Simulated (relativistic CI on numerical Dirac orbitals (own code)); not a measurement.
# Sensitivity of the levels of Pa5+ to α and to the nuclear radius

Method of calculation: Dirac-Coulomb-Breit CI, KLI orbitals optimised for each configuration, valence Slater integrals scaled by 0.85, P86 correlation energy added to each configuration, derivatives by finite differences, QED left out (own radial code, finite nucleus).

CI space (outside the closed core [Xe] 4f14 5d10): 6s²6p⁶, 6s²6p⁵6d, 6s²6p⁵5f, 6s²6p⁵6f, 6s²6p⁵7s, 6s6p⁶6d. Double excitations out of closed p, d and f shells are left out; levels of such configurations are missing from the list, as are those of other unlisted configurations, and high levels can miss mixing partners.

With x = (α/α₀)² − 1 an excitation energy changes as ω = ω₀ + qx; K = 2q/ω₀ is the relative enhancement. Terms are leading LS components, so labels can repeat. The field-shift factor is F = δν/δ⟨r²⟩ for the transition from the lowest level.

Lowest level 6s²6p⁶ ¹S0.

```tsv
Level	ω₀ (cm⁻¹)	q (cm⁻¹)	F (GHz/fm²)
6s²6p⁵5f ³D1	117671	48730	-20.4
6s²6p⁵5f ³D2	123266	50780	-19.8
6s²6p⁵5f ³G4	126039	49290	-19.1
6s²6p⁵5f ³G5	128347	52190	-16.6
6s²6p⁵5f ³F3	130501	51260	-19
6s²6p⁵5f ¹F3	133608	52430	-18
6s²6p⁵5f ³F4	139170	52980	-16.5
6s²6p⁵5f ¹D2	142537	53970	-18.3
6s²6p⁵6d ³P°0	182312	1760	23.1
6s²6p⁵6d ³P°1	186832	3108	24.3
6s²6p⁵6d ³F°3	193779	2205	22.9
6s²6p⁵6d ³D°2	194516	3706	25.2
6s²6p⁵6d ³F°4	196487	7939	25.7
6s²6p⁵6d ¹D°2	200319	6489	26.2
6s²6p⁵5f ³G3	203538	160100	-71.9
6s²6p⁵6d ³D°3	207379	7127	26.5
6s²6p⁵5f ³D3	209546	163200	-70
6s²6p⁵5f ³G4	212197	165300	-70.2
6s²6p⁵5f ³F2	213847	163700	-73.7
6s²6p⁵6d ³D°1	228182	11060	39.3
6s²6p⁵7s ³P°2	241034	-52460	197
6s²6p⁵7s ¹P°1	245718	-43430	172
6s²6p⁵6d ³F°2	273235	119100	-33.1
```

At this charge configurations can still be misplaced by up to about 7 % of their energy. Levels and lines within the n = 5 or 6 shells can be off by up to 10 % or somewhat more, and those that change n by about 2 %, since core polarisation is missing. Levels that differ in their count of f electrons can be misplaced by several ten thousand cm⁻¹, since the correlation energy of f electrons is missing or only estimated; rates across such gaps can be off by orders of magnitude.

Q: Which transition from the lowest level has the largest |K|?

A: 6s²6p⁵5f ³G3 at 203538 cm⁻¹, K = 1.57.
